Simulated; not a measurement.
Results of a calculation; reference values are marked as such.
Lr+, configuration [Rn] 5f14 6d1 7s1 (not the ground configuration). Level of theory: scalar-relativistic Kohn-Sham, PBE, spin-unpolarised, spherical densities, point nucleus (a radial shooting solver on a logarithmic mesh with Libxc functionals).

Local quantities along the radius. ELF = 1/(1 + alpha^2) is the electron localisation function; alpha = (tau - tau_W)/tau_unif compares the Pauli kinetic energy density with that of the uniform gas. tau is taken from the large components.

```
   r/bohr * ELF (the largest magnitude, 1, reaches the edge; | marks zero)
 0.001266 |                                                      *
 0.001473 |                                                      *
 0.001729 |                                                      *
 0.002029 |                                                      *
 0.002381 |                                                      *
 0.002772 |                                                      *
 0.003253 |                                                      *
 0.003817 |                                                      *
 0.004479 |                                                     *
 0.005215 |                                                     *
  0.00612 |                                                    *
 0.007181 |                                                  *
 0.008427 |                                             *
 0.009811 |                                     *
  0.01151 |                            *
  0.01351 |                    *
  0.01586 |                 *
  0.01861 |                   *
  0.02166 |                         *
  0.02542 |                                 *
  0.02983 |                                       *
    0.035 |                                        *
  0.04075 |                                      *
  0.04782 |                              *
  0.05612 |                     *
  0.06586 |                  *
  0.07667 |                        *
  0.08997 |                                 *
   0.1056 |                                     *
   0.1239 |                                  *
   0.1442 |                        *
   0.1693 |                 *
   0.1986 |                       *
   0.2331 |                                  *
   0.2714 |                                      *
   0.3185 |                                 *
   0.3737 |                    *
   0.4386 |               *
   0.5146 |                         *
   0.5991 |                                  *
   0.7031 |                                 *
   0.8251 |                            *
   0.9682 |                         *
    1.127 |                         *
    1.323 |                           *
    1.552 |                          *
    1.822 |                     *
    2.121 |              *
    2.489 |        *
     2.92 |      *
    3.427 |       *
     3.99 |        *
    4.682 |      *
    5.494 |  *
    6.448 |*
    7.506 *
    8.809 *
    10.34 *
```

On this mesh the ELF has minima near r = 0.016, 0.066, 0.17, 0.44 bohr, which separate the shells, and maxima near 0.035 (0.75), 0.11 (0.70), 0.27 (0.71), 0.60 (0.63), 1.3 (0.50), 4.0 (0.16).

Run time: the calculation behind this took 0.33 s of wall time on one thread of Intel Xeon Platinum 8259CL. The host was shared with other jobs, which can slow a run.
